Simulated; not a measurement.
The numbers below are computed, except where a source is named.
The seaborgium ion Sg3+, 103 electrons, occupied as [Rn] 5f14 6d3. Code: a radial shooting solver on a logarithmic mesh with Libxc functionals. Model: Dirac Kohn-Sham, PBEsol, spin-unpolarised, spherical densities, point nucleus; open shells fill j = l - 1/2 first.

Spin-orbit splittings of the eigenvalues, e(l+1/2) - e(l-1/2), with zeta = 2 splitting/(2l+1) and mean radii in bohr:

| shell | occ. | splitting (eV) | zeta (eV) | <r> j=l-1/2 | <r> j=l+1/2 |
|---|---|---|---|---|---|
| 2p | 6 | 7992 | 5328 | 0.03520 | 0.04758 |
| 3p | 6 | 1909 | 1273 | 0.1092 | 0.1313 |
| 3d | 10 | 346.6 | 138.7 | 0.1122 | 0.1184 |
| 4p | 6 | 531.6 | 354.4 | 0.2487 | 0.2899 |
| 4d | 10 | 90.24 | 36.09 | 0.2821 | 0.2934 |
| 4f | 14 | 25.89 | 7.399 | 0.2738 | 0.2792 |
| 5p | 6 | 145.2 | 96.83 | 0.5177 | 0.6019 |
| 5d | 10 | 21.01 | 8.403 | 0.6470 | 0.6742 |
| 5f | 14 | 3.705 | 1.059 | 0.8520 | 0.8757 |
| 6p | 6 | 25.42 | 16.95 | 1.179 | 1.429 |
| 6d | 3 | 1.873 | 0.7492 | 1.928 | 2.033 |

Time and hardware: the calculation behind this took 0.17 s (wall time) on one thread (processor not recorded).
